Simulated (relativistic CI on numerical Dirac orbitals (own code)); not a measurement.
## Energy levels of At LIV

Method of calculation: Dirac-Coulomb-Breit CI, separate exchange-only KLI orbitals for each configuration, a model potential for QED, unscaled Slater integrals (own radial code, finite nucleus).

CI space (outside the closed core [Ar] 3d10): 4s²4p², 4s4p³, 4s²4p4d, 4p⁴, 4s²4d², 4s²4p4f, 4s4p²4d, 4s²4f², 4s4p²4f, 4p²4d², 4s²4d4f, 4p³4d, 4s4p4d², 4p²4f², 4p³4f, 4s4p4d4f, 4s4p4f², 4p²4d4f, 4s²4d5s, 4s²4p5s, 4s²4f5s, 4p³5s, 4s²4p5p, 4s4p4d5s, 4s²4p5d, 4s4p²5s, 4s4p4f5s, 4p²4d5s, 4s²4p5f, 4s4p²5p, 4s²4p5g, 4p²4f5s, 4s4p²5d, 4s²5s², 4s4p²5f, 4s²4p6s. Levels of other configurations are missing.

The lowest level is 4s²4p² ³P0, with 69 % of that term; Hund's rules for 4s²4p² give ³P with J = 0, in agreement.

```csv
No.,Configuration,Term,J,E (eV),%,Next component (%),Lifetime (s),jj configuration (%)
1,4s²4p²,³P,0,0.000,69,31 ¹S,,4p1/2^2 (100)
2,4s²4p²,³P,1,196.944,99,,2.11e-08,4p1/2 4p3/2 (99)
3,4s²4p²,¹D,2,202.273,64,35 ³P,3.48e-07,4p1/2 4p3/2 (99)
4,4s4p³,³P°,2,322.839,47,28 ⁵S°,2.52e-11,4s 4p3/2 (98)
5,4s4p³,³D°,1,341.389,32,27 ¹P°,8.70e-13,4s 4p3/2 (94)
6,4s²4p4d,³F°,2,389.727,75,20 ¹D°,3.44e-11,4p1/2 4d3/2 (99)
7,4s²4p²,³P,2,403.272,64,35 ¹D,6.82e-09,4p3/2^2 (99)
8,4s²4p4d,³D°,1,414.048,50,28 ¹P°,2.14e-13,4p1/2 4d3/2 (94)
9,4s²4p²,¹S,0,414.745,68,31 ³P,6.27e-09,4p3/2^2 (99)
10,4s²4p4d,³P°,2,443.961,45,33 ³D°,1.63e-12,4p1/2 4d5/2 (96)
11,4s²4p4d,³F°,3,445.003,51,25 ¹F°,2.27e-12,4p1/2 4d5/2 (97)
12,4s4p³,³D°,2,515.388,49,45 ⁵S°,1.64e-12,4s 4p1/2 4p3/2^2 (96)
13,4s4p²4d,³D,1,517.432,44,39 ⁵F,1.07e-11,4s 4p1/2^2 4d3/2 (99)
14,4s4p²4d,³D,2,522.183,30,19 ⁵F,1.08e-11,4s 4p1/2^2 4d3/2 (97)
15,4s4p³,³D°,3,526.388,96,3 4s²4p4d ³F°,2.21e-12,4s 4p1/2 4p3/2^2 (96)
16,4s4p³,³P°,0,533.359,95,4 4s²4p4d ³P°,1.21e-12,4s 4p1/2 4p3/2^2 (95)
17,4s4p³,³P°,1,543.025,45,18 ³D°,7.21e-13,4s 4p1/2 4p3/2^2 (94)
18,4s4p³,¹D°,2,545.243,69,15 ³D°,4.87e-13,4s 4p1/2 4p3/2^2 (91)
19,4s4p³,³S°,1,547.344,38,25 ³D°,3.59e-13,4s 4p1/2 4p3/2^2 (97)
20,4s4p²4d,³D,3,568.662,34,20 ⁵D,2.01e-12,4s 4p1/2^2 4d5/2 (97)
21,4s4p²4d,³F,2,578.691,28,24 ³D,1.92e-12,4s 4p1/2^2 4d5/2 (95)
22,4s²4p4d,³D°,2,607.396,49,22 ¹D°,2.43e-13,4p3/2 4d3/2 (91)
23,4s²4p4d,³F°,3,609.520,45,35 ¹F°,3.39e-13,4p3/2 4d3/2 (95)
24,4s²4p4d,³P°,1,609.557,55,35 ³D°,2.84e-13,4p3/2 4d3/2 (94)
25,4s²4p4d,³P°,0,609.666,95,4 4s4p³ ³P°,3.02e-13,4p3/2 4d3/2 (95)
26,4s²4p4d,³F°,4,636.236,99,,1.51e-08,4p3/2 4d5/2 (99)
27,4s²4p4d,³P°,2,642.325,44,40 ¹D°,3.08e-12,4p3/2 4d5/2 (95)
28,4s²4p4f,³G,3,652.601,70,19 ¹F,2.98e-12,4p1/2 4f5/2 (96)
29,4s²4p4d,³D°,3,659.048,59,38 ¹F°,7.54e-13,4p3/2 4d5/2 (95)
30,4s²4p4f,³F,2,660.231,46,29 ¹D,2.73e-12,4p1/2 4f5/2 (96)
31,4s²4p4d,¹P°,1,662.642,63,23 ³P°,1.21e-12,4p3/2 4d5/2 (97)
32,4s²4p4f,³D,3,669.881,50,29 ³F,2.95e-12,4p1/2 4f7/2 (96)
33,4s²4p4f,³G,4,670.072,42,29 ¹G,4.15e-12,4p1/2 4f7/2 (96)
34,4p⁴,³P,2,670.734,58,28 ¹D,5.72e-13,4p3/2^2 (86)
35,4p⁴,¹S,0,680.388,55,31 ³P,6.14e-13,4p3/2^2 (86)
36,4s4p²4d,⁵D,0,702.491,82,14 ³P,6.12e-12,4s 4p1/2 4p3/2 4d3/2 (95)
37,4s4p²4d,⁵D,1,702.805,53,22 ⁵F,1.14e-11,4s 4p1/2 4p3/2 4d3/2 (99)
38,4s4p²4d,⁵F,2,703.649,43,20 ³F,2.53e-12,4s 4p1/2 4p3/2 4d3/2 (94)
39,4s4p²4d,⁵F,3,707.232,43,36 ³F,9.32e-12,4s 4p1/2 4p3/2 4d3/2 (95)
40,4s4p²4d,³G,4,717.745,29,28 ³F,1.67e-11,4s 4p1/2 4p3/2 4d3/2 (92)
41,4s4p²4d,³F,2,726.642,65,11 ³P,6.36e-13,4s 4p1/2 4p3/2 4d3/2 (91)
42,4s4p²4d,³D,3,731.002,32,19 ⁵P,3.18e-13,4s 4p1/2 4p3/2 4d3/2 (89)
43,4s4p²4d,³P,1,732.041,22,20 ⁵P,3.26e-13,4s 4p1/2 4p3/2 4d3/2 (97)
44,4s4p²4d,³D,2,732.940,30,23 ⁵P,2.66e-13,4s 4p1/2 4p3/2 4d3/2 (92)
45,4s4p²4d,³D,1,735.063,38,18 ⁵P,3.72e-13,4s 4p1/2 4p3/2 4d3/2 (96)
46,4s4p²4d,³G,3,736.597,44,21 ³F,3.98e-13,4s 4p1/2 4p3/2 4d3/2 (94)
47,4s4p³,³P°,2,737.652,49,16 ⁵S°,5.23e-13,4s 4p3/2^3 (96)
48,4s4p²4d,⁵D,4,742.973,48,34 ⁵F,9.89e-11,4s 4p1/2 4p3/2 4d5/2 (99)
49,4s4p²4d,³D,1,749.946,49,20 ³P,2.06e-13,4s 4p1/2 4p3/2 4d3/2 (86)
50,4s4p²4d,³P,0,754.768,75,12 ¹S,2.19e-13,4s 4p1/2 4p3/2 4d3/2 (83)
51,4s4p²4d,³F,2,755.944,35,18 ¹D,1.86e-13,4s 4p1/2 4p3/2 4d3/2 (83)
52,4s4p²4d,³G,5,756.106,59,40 ⁵F,4.28e-11,4s 4p1/2 4p3/2 4d5/2 (98)
53,4s4p³,¹P°,1,756.945,37,24 ³S°,2.49e-13,4s 4p3/2^3 (97)
54,4s4p²4d,³P,2,757.258,36,18 ⁵D,1.17e-12,4s 4p1/2 4p3/2 4d5/2 (92)
55,4s4p²4d,³F,3,764.625,42,14 ⁵D,1.26e-12,4s 4p1/2 4p3/2 4d5/2 (93)
56,4s4p²4d,³P,1,770.534,41,29 ³D,8.80e-13,4s 4p1/2 4p3/2 4d5/2 (82)
57,4s4p²4d,³D,3,770.663,59,14 ³F,8.67e-13,4s 4p1/2 4p3/2 4d5/2 (93)
58,4s4p²4d,¹G,4,772.967,44,36 ³F,1.74e-12,4s 4p1/2 4p3/2 4d5/2 (92)
59,4s4p²4d,¹D,2,773.348,35,19 ³D,1.09e-12,4s 4p1/2 4p3/2 4d5/2 (89)
60,4s4p²4d,³D,3,779.865,41,26 ³F,4.54e-13,4s 4p1/2 4p3/2 4d5/2 (95)
61,4s4p²4d,³F,4,781.429,52,32 ³G,6.26e-13,4s 4p1/2 4p3/2 4d5/2 (92)
62,4s4p²4d,³D,1,782.219,41,29 ¹P,8.36e-13,4s 4p1/2 4p3/2 4d5/2 (94)
63,4s4p²4f,³F°,2,782.787,42,35 ⁵G°,1.62e-12,4s 4p1/2^2 4f5/2 (98)
64,4s4p²4f,³F°,3,783.506,28,15 ⁵G°,2.33e-12,4s 4p1/2^2 4f5/2 (95)
65,4s4p²4d,³P,1,789.989,29,29 ³S,6.81e-13,4s 4p1/2 4p3/2 4d5/2 (96)
66,4s4p²4d,³P,0,791.033,47,42 ¹S,6.95e-13,4s 4p1/2 4p3/2 4d5/2 (88)
67,4s4p²4d,³D,2,791.463,45,23 ¹D,5.07e-13,4s 4p1/2 4p3/2 4d5/2 (93)
68,4s4p²4d,¹F,3,793.509,42,31 ³F,4.30e-13,4s 4p1/2 4p3/2 4d5/2 (92)
69,4s4p²4d,³P,2,796.631,40,21 ³F,3.44e-13,4s 4p1/2 4p3/2 4d5/2 (92)
70,4s4p²4f,³F°,4,796.671,36,19 ⁵D°,3.27e-12,4s 4p1/2^2 4f7/2 (98)
```

Energies count from the lowest computed level; ° marks odd parity; lifetimes are radiative, by E1, M1, E2, M2 decay to levels of this space only. Filled j subshells are mostly left out of the jj labels.

The mean weight of the leading LS term, summed over parents, in these 70 levels is 51 %, and that of the leading jj configuration (from the same eigenvectors) 94 %, so jj coupling describes them better and the LS labels are nominal.

At this charge energies of transitions that change n are usually good to better than 1 %, and those within a shell (Δn = 0) to a few per cent.

LS names give the leading component of a level, which can be under half, so a name can repeat, a term be missing and a line seem to break the LS rules.

Time and hardware: the run behind this needed 3.2 s of wall time on one thread (processor not recorded).
